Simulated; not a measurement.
Species: Co XVI. Configuration: [Ne] 3s2 (the NIST ground configuration).

Calculated with a radial shooting solver on a logarithmic mesh with Libxc functionals: scalar-relativistic Kohn-Sham, PBE, spin-polarised, spherical densities, finite nucleus; Fermi nuclear charge, rms radius 3.7875 fm.

Energy parts (hartree):
| part | energy |
|---|---|
| total | -1286.19180 |
| kinetic | 1304.61821 |
| electron-nucleus | -2834.23204 |
| Hartree | 288.17215 |
| exchange-correlation | -44.75013 |

Orbitals (lengths in bohr, moments of r in powers of bohr; <r^-3> diverges for s and p1/2):
orbital	occ.	eigenvalue (hartree)	<r^-3>
1s	2	-297.7225	-
2s	2	-50.84027	-
2p	6	-46.25025	563.9
3s	2	-18.23970	-

The highest occupied level is 3s at -496.33 eV. Summed over all electrons, <r^2> = 1.471 bohr^2, which gives a Langevin (diamagnetic) susceptibility term of -1.17 x 10^-6 cm^3/mol. The electron density at the nucleus is 1.752e+04 e/bohr^3 (large components only). The density falls to 0.001 e/bohr^3 at r = 1.48 bohr. For comparison, the ionisation energy in NIST's Atomic Spectra Database is 512.0 eV (semi-empirical). In exact Kohn-Sham theory the highest level is minus the ionisation energy, but local and semilocal functionals leave it too shallow, through self-interaction and a potential that decays too fast; potentials with the right tail come closer.

The calculation behind this needed 0.12 s of wall time on one thread (processor not recorded).
